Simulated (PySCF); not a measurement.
## How the electrostatic solvation energy scales with the dielectric constant

System: HAlF2S, singlet, at a GFN2-xTB geometry (such geometries of metal compounds can be far from the true shape). Level: PBE0/6-31G (PySCF). Sums are taken with unrounded values, so a last digit can differ.

IEF-PCM at a fixed geometry gives E(solvent) - E(gas) = -12.45 kcal/mol in water (ε = 78.3553). Other solvents: methanol (ε = 32.613), dichloromethane (ε = 8.93), n-hexane (ε = 1.8819).

Task: Estimate the other solvents by scaling with f(ε) = (ε - 1)/(2ε + 1) (Onsager, for a dipole).

Result: f = 0.4905 for water; each estimate is -12.45 × f(ε)/0.4905.
| solvent | f(ε) | estimate (kcal/mol) | IEF-PCM run (kcal/mol) |
|---|---|---|---|
| methanol | 0.4774 | -12.12 | -12.08 |
| dichloromethane | 0.4205 | -10.68 | -10.50 |
| n-hexane | 0.1851 | -4.70 | -4.40 |
The scaling leaves out higher multipoles, the cavity's shape and the solute's polarisation. Cavity and dispersion terms are in neither column.
